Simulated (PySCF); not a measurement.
Several structures and their simulated spectra, in scrambled order.

A. SMILES CN([SiH3])C/C=C\F
B. `FC(F)(F)C#CC(F)(F)F`
C. `C#C[C@@]12C=C[C@H]3C=C[C@@H]1[C@H]32`

Spectrum 1. $^{13}$C{$^{1}$H} NMR (computed): δ 140.0 (CH), 137.8 (CH), 129.1 (CH), 126.5 (CH), 90.7 (C), 74.6 (CH), 60.2 (CH), 57.4 (CH), 57.2 (CH), 45.3 (C).

Spectrum 2. $^{13}$C{$^{1}$H} NMR (computed): δ 159.8 (CH), 120.8 (CH), 48.6 (CH2), 37.8 (CH3).

Spectrum 3. $^{13}$C{$^{1}$H} NMR (computed): δ 122.5 (C), 80.2 (C).

One averaged value for each set of equivalent atoms, one computed conformer, non-relativistic Hamiltonian, no solvent. Geometry from GFN2-xTB; shielding tensors at PBE0/pcSseg-1 (GIAO); PySCF.

Scale: $^{13}$C vs TMS (reference shieldings calculated alike). Splittings of carbon signals by F and P are missing where no couplings were computed. Shifts are as computed. Against solution values, carbons near 30 ppm lie about +3 ppm off and those near 130 ppm about +5 ppm. Of 1211 compounds with measured shifts, 218 miss one by over three times the rms of a fit or turn the order of signals round; such compounds aren't used in these exercises.

**Question.** Which spectrum belongs to which compound?

**Answer.** 1–C, 2–A, 3–B.

- Spectrum 1 (C): 10 $^{13}$C signals; δC 140.0 is an alkene CH; δC 137.8 is an alkene CH.
- Spectrum 2 (A): 4 $^{13}$C signals; δC 159.8 is an alkene CH; δC 120.8 is an alkene CH.
- Spectrum 3 (B): 2 $^{13}$C signals; δC 122.5 is a CF3 carbon; δC 80.2 is an alkyne carbon.

Time and hardware: 3 timed runs behind this (PBE0/pcSseg-1 NMR shielding; inputs of 10 to 18 atoms) took 19 to 74 s of wall time each, on one thread of Arm Neoverse N1 or Intel Xeon at 2.7 GHz (where recorded). Some hosts were shared with other jobs, which can slow a run.
